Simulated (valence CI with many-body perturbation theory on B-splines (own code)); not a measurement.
Values are calculated unless marked as measured or tabulated.
Sensitivity of CI+MBPT for Sg⁹¹⁺

Method: configuration interaction combined with many-body perturbation theory (CI+MBPT): five valence electrons over a frozen Dirac-Fock core [Ne], radial functions for each j: 6 s, 6 p, 5 d, 3 f, 1 g, with the one-electron correlation potential Σ1, the two-electron term Σ2, the three-electron term Σ3, Breit, model QED; selected CI, second order for the rest, scaled by the run's own slope (own B-spline code, finite nucleus).

No measured spectrum was set against this ion. As an estimate, large intervals hold to a few tenths of a per cent, small ones and those within an open d or f shell to about a per cent. Among the levels kept, up to 870 cm⁻¹ of a level comes from second order outside the variational space, and about a tenth of that is noise between levels of different J, which matters for small intervals.

The reference run has the lowest level (3s^2 3p1/2^2 3p3/2) J=3/2 and an ionisation energy of 14190.8 eV. Its largest variational space holds 10000 state functions.

Levels are named by their leading jj configuration (3d3/2^4 stands for four electrons in 3d with j = 3/2), which in mixed levels can hold well under half, so a name can repeat and another be missing. Letters in brackets count levels of one name in rising energy.

Changed runs:
A. correlating orbitals by l 3 3 3 2 1 → 4 4 4 3 3; screening of Σ1 on → off
B. averaging of valence orbitals over low configurations on → off; selection threshold (hartree) 2e-08 → 1e-05
C. scale of Σ2 1 → 0.5
D. start configuration 3s2 3p3 → 3s5 (bad on purpose)

Excitation energies of the reference run in cm⁻¹, and shifts in cm⁻¹:

| Level | Reference | A | B | C |
| --- | --- | --- | --- | --- |
| (3s^2 3p1/2^2 3d3/2) J=3/2 | 2966610 | -200 | +149 | +1621 |
| (3s^2 3p1/2^2 3d5/2) J=5/2 | 6565110 | -268 | +214 | +2340 |
| (3s^2 3p1/2 3p3/2^2) J=3/2 | 17458200 | +37 | +32 | -2162 |
| (3s^2 3p1/2 3p3/2^2) J=5/2 | 17585800 | -34 | +26 | -1975 |
| (3s^2 3p1/2 3p3/2^2) J=1/2 | 17792900 | +9.2 | +21 | -1789 |
| (3s 3p1/2^2 3p3/2^2) J=5/2 | 20030700 | +53 | +37 | -1153 |
| (3s^2 3p1/2 3p3/2 3d3/2) J=3/2 [a] | 20272200 | -47 | +108 | -711 |
| (3s^2 3p1/2 3p3/2 3d3/2) J=5/2 [a] | 20360500 | -139 | +147 | -632 |
| (3s^2 3p1/2 3p3/2 3d3/2) J=1/2 [a] | 20376400 | -22 | +97 | -857 |
| (3s^2 3p1/2 3p3/2 3d3/2) J=1/2 [b] | 20442700 | -33 | +99 | -362 |
| (3s^2 3p1/2 3p3/2 3d3/2) J=3/2 [b] | 20459500 | -92 | +115 | -191 |
| (3s^2 3p1/2 3p3/2 3d3/2) J=7/2 | 20498200 | -219 | +147 | -637 |
| Ionisation energy (eV) | 14190.8 | +0.015 | +0.0032 | -0.18 |

Run D: It gave no result: a shell was given more electrons than it holds. The program said: "a valence shell holds more than 4l+2 electrons".

Timing: 4 of the runs behind this took 12 to 18 s of wall time each, on one thread of Arm Neoverse V1. The hosts were shared with other jobs.
